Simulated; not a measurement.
Isoelectronic series with 42 electrons, each ion in its NIST ground configuration. Calculated with a radial shooting solver on a logarithmic mesh with Libxc functionals: scalar-relativistic Kohn-Sham, PBE, spin-polarised, spherical densities, point nucleus; open shells are filled with parallel spins first (spin-orbit coupling, left out, can overturn this in heavy ions). Total energies (hartree) and mean radii <r> (bohr) (* marks an orbital that is empty in some or all of the ions):

Pt36+: configuration [Kr] 4d6; E (hartree) -17668.8168; 5s down* 0.6769; 5s up* 0.6752; 4d down 0.3994; 4d up 0.3989; 4p down 0.3981
Au37+: configuration [Kr] 4d6; E (hartree) -18210.5455; 5s down* 0.6625; 5s up* 0.6609; 4d down 0.3915; 4d up 0.3911; 4p down 0.3906
Hg38+: configuration [Kr] 4d6; E (hartree) -18762.2184; 5s down* 0.6486; 5s up* 0.6472; 4d down 0.3839; 4d up 0.3835; 4p down 0.3833
Tl39+: configuration [Kr] 4d6; E (hartree) -19323.9584; 5s down* 0.6353; 5s up* 0.6339; 4d down 0.3766; 4d up 0.3762; 4p down 0.3763
Pb40+: configuration [Kr] 4d6; E (hartree) -19895.8935; 5s down* 0.6225; 5s up* 0.6211; 4d down 0.3696; 4d up 0.3692; 4p down 0.3696
Bi41+: configuration [Kr] 4d6; E (hartree) -20478.1569; 5s down* 0.6101; 5s up* 0.6088; 4d down 0.3628; 4d up 0.3624; 4p down 0.3630
Po42+: configuration [Kr] 4d6; E (hartree) -21070.8878; 5s down* 0.5981; 5s up* 0.5969; 4d down 0.3563; 4d up 0.3559; 4p down 0.3567
At43+: configuration [Kr] 4d6; E (hartree) -21674.2311; 5s down* 0.5866; 5s up* 0.5854; 4d down 0.3500; 4d up 0.3496; 4p down 0.3506
Rn44+: configuration [Kr] 4d6; E (hartree) -22288.3384; 5s down* 0.5754; 5s up* 0.5742; 4d down 0.3439; 4d up 0.3436; 4p down 0.3446
Fr45+: configuration [Kr] 4d6; E (hartree) -22913.3680; 5s down* 0.5646; 5s up* 0.5635; 4d down 0.3380; 4d up 0.3377; 4p down 0.3389
Ra46+: configuration [Kr] 4d6; E (hartree) -23549.4853; 5s down* 0.5541; 5s up* 0.5530; 4d down 0.3323; 4d up 0.3320; 4p down 0.3333
Ac47+: configuration [Kr] 4d6; E (hartree) -24196.8636; 5s down* 0.5439; 5s up* 0.5429; 4d down 0.3268; 4d up 0.3265; 4p down 0.3279

Cost: 12 timed runs behind this needed 0.17 to 0.24 s of wall time each (median 0.21 s), on one thread (processor not recorded).
